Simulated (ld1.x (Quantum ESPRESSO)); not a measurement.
Configuration tests for iron (TM)

| Quantity | Value |
| --- | --- |
| Element | iron |
| Generator | ld1.x (Quantum ESPRESSO) 7.5 |
| Type | norm-conserving Troullier–Martins (Kleinman–Bylander form) |
| Functional | LDA (PZ) |
| Relativity | scalar-relativistic |
| Frozen core | [Ne] |
| Valence charge | 16 |
| Reference configuration | 3s2 3p6 3d6 4s2 4p0 |
| Partial waves | 3s (bound): rc 0.70 bohr; 3d (bound): rc 1.85 bohr; 3p (bound): rc 0.95 bohr |
| Local potential | the p channel |
| Core correction | Bessel-smoothed model core, default radius (core density twice the valence density) |

Occupied shells without a wave of their own: 4s. They enter only through the test configuration that unscreens the potential, and ld1.x also counts them in the model core charge.

Energies are relative to the spin-unpolarised reference configuration 3s2 3p6 3d6 4s2 4p0; without spin polarisation the order of configurations can differ from experiment. Spin-polarised rows fill each open shell by Hund’s rule, majority spin first.

ld1.x takes every shell without a wave as core, so the model core holds the 4s electrons as well and exchange and correlation see them twice. This cancels in the reference configuration, but the file is broken for other ones, and its errors say nothing about a proper core correction.

| valence configuration | charge | ΔE all-electron (eV) | error AE − PS (meV) |
| --- | --- | --- | --- |
| 3s2 3p6 3d6 4s1 4p0 | +1 | 8.981 | -220 |
| 3s2 3p6 3d6 4s0 4p0 | +2 | 25.473 | -903 |
| 3s2 3p6 3d5 4s0 4p0 | +3 | 60.002 | -1370 |
| 3s2 3p6 3d6 4s0 4p2 | 0 | 8.613 | -199 |
| 3s2 3p6 3d6 4s0 4p1 | +1 | 14.115 | -276 |
| 3s2 3p6 3d5 4s2 4p0 | +1 | 14.476 | +18 |
| 3s2 3p5 3d6 4s2 4p0 | +1 | 67.585 | -314 |
| 3s2 3p6 3d6 4s2 4p0 (spin-polarised) | 0 | -3.389 | +126 |
| 3s2 3p6 3d6 4s1 4p0 (spin-polarised) | +1 | 4.814 | -270 |

Levels in the configuration 3s2 3p6 3d6 4s0 4p2:

| level | all-electron (eV) | pseudo (eV) |
| --- | --- | --- |
| 3s | -96.734 | -96.701 |
| 3p | -63.152 | -63.113 |
| 3d | -10.854 | -10.831 |
| 4p | -2.875 | -2.798 |

The run behind this took 2.1 s of wall time on one thread (processor not recorded).
